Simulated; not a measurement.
## What each rung costs, and what it gives

Saddle point of CH₉NSi₂, closed shell (CH₉NSi₂ ([CH3][SiH]([NH2])[SiH3]) → CH₆Si₂ ([CH2][SiH][SiH3]) + NH₃ (still joined by a long Si–N bond); bonds formed: N2–H4; bonds broken: C3–H4; bonds weakened to dative contacts: Si1–N2), PBE0-D4/def2-TZVP structure:

```tsv
atom	x (Å)	y (Å)	z (Å)
Si1	-0.4831	0.3405	-0.3229
N2	0.9244	1.2695	0.5644
C3	-1.4192	0.3199	1.1988
H4	0.0661	1.1396	1.3757
H5	-0.8457	1.3156	-1.3913
Si6	0.5084	-1.5790	-1.2250
H7	1.7830	0.7753	0.7863
H8	1.1398	2.2215	0.2837
H9	-2.3470	0.8893	1.2378
H10	-1.5064	-0.6258	1.7328
H11	1.0379	-2.4253	-0.1176
H12	-0.5012	-2.3684	-1.9798
H13	1.6432	-1.2727	-2.1430
```

Barriers are electronic and count from the start structure reached by relaxing down the imaginary mode.

Program: an electronic-structure code. Basis: as named in each row. Cores are frozen in the correlated methods. B3LYP uses VWN-RPA correlation. Extrapolation: Hartree–Fock as exp(−7.88 √X), correlation as X^−2.97.

Times are rough, for one single point on 4 threads of a shared host (Arm Neoverse V2).

The estimate by CCSD(T) at an estimated basis limit (MP2 extrapolated from triple and quadruple zeta, plus CCSD(T) − MP2 in triple zeta) is 64.56 kcal/mol.

| method | basis | time (s) | barrier (kcal/mol) | method less estimate |
| --- | --- | --- | --- | --- |
| HF | STO-3G | under 1 | 109.26 | 44.70 |
| PBE-D4 | STO-3G | under 1 | 71.86 | 7.30 |
| SPW92 | def2-SVP | under 1 | 51.10 | -13.47 |
| B3LYP-D4 | 6-31G | under 1 | 59.29 | -5.27 |
| PBE-D4 | def2-SVP | under 1 | 55.14 | -9.42 |
| PBE0-D4 | def2-SVP | 1 | 60.41 | -4.15 |
| SPW92 | def2-TZVPP | 1 | 52.73 | -11.83 |
| PBE-D4 | def2-TZVPP | 2 | 56.52 | -8.04 |
| BLYP-D4 | def2-TZVPP | 2 | 59.27 | -5.29 |
| B3LYP-D4 | def2-TZVPP | 3 | 63.21 | -1.35 |
| BHLYP-D4 | def2-TZVPP | 3 | 68.96 | 4.39 |
| PBE0-D4 | def2-TZVPP | 3 | 61.54 | -3.02 |
| CAM-B3LYP-D4 | def2-TZVPP | 3 | 65.61 | 1.05 |
| wB97M-V | def2-SVP | 4 | 62.49 | -2.07 |
| CCSD(T) | def2-SVP | 4 | 65.33 | 0.77 |
| r2SCAN0-D4 | def2-TZVPP | 4 | 64.23 | -0.33 |
| r2SCAN-D4 | def2-TZVPP | 5 | 61.17 | -3.39 |
| B2PLYP | def2-TZVPP | 6 | 64.14 | -0.42 |
| PBE-QIDH | def2-TZVPP | 6 | 64.71 | 0.15 |
| RPA on PBE | def2-TZVPP | 6 | 64.02 | -0.54 |
| wB97X-V | def2-TZVPP | 8 | 66.27 | 1.70 |
| wB97M-V | def2-TZVPP | 10 | 64.17 | -0.39 |
| B97M-V | def2-TZVPP | 10 | 63.48 | -1.09 |
| MP2 | def2-QZVPP | 27 | 63.64 | -0.93 |
| CCSD(T) | def2-TZVPP | 150 | 64.53 | -0.03 |

All methods are single points on the PBE0-D4 structures.

No T1 diagnostic of these runs exceeds 0.015.

Labels in which every atom is bracketed show which atoms are joined, not bond orders.
